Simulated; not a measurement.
All-electron atom: Hs1.25+ in [Rn] 5f14 6d5.25 7s1.5 (fractional occupations, a model configuration). Calculated with a radial shooting solver on a logarithmic mesh with Libxc functionals: scalar-relativistic Kohn-Sham, SCAN, spin-unpolarised, spherical densities, finite nucleus; meta-GGA in the generalised Kohn-Sham scheme; Fermi nuclear charge, rms radius 5.97 fm (estimated from 0.836 A^(1/3) + 0.57 fm).

Normalised radial functions P(r) = r R(r), r in bohr:

r	6s	6p
0.001607	0.1542	0.0098
0.002556	0.1751	0.0196
0.004065	0.1755	0.0385
0.006464	0.1327	0.0722
0.01028	0.0238	0.1253
0.01635	-0.1411	0.1872
0.02601	-0.2548	0.2050
0.04169	-0.1078	0.0737
0.06631	0.2736	-0.1998
0.1055	0.2246	-0.2291
0.1677	-0.4251	0.2558
0.2667	-0.0375	0.2191
0.4242	0.6717	-0.5351
0.6747	-0.5940	0.0646
1.073	-1.1519	1.0324
1.707	-0.3864	0.6822
2.714	-0.0341	0.1463
4.352	-0.0005	0.0077
6.921	0.0000	0.0000

6s: eigenvalue -115.48 eV, 5 radial nodes at r = 0.0111, 0.0479, 0.125, 0.271, 0.568 bohr, <r> = 1.03 bohr, 90 % of the charge inside 1.45 bohr. 6p: eigenvalue -58.824 eV, 4 radial nodes at r = 0.0477, 0.135, 0.304, 0.659 bohr, <r> = 1.30 bohr, 90 % of the charge inside 1.87 bohr.

Cost: the calculation behind this took 0.17 s of wall time on one thread (processor not recorded).
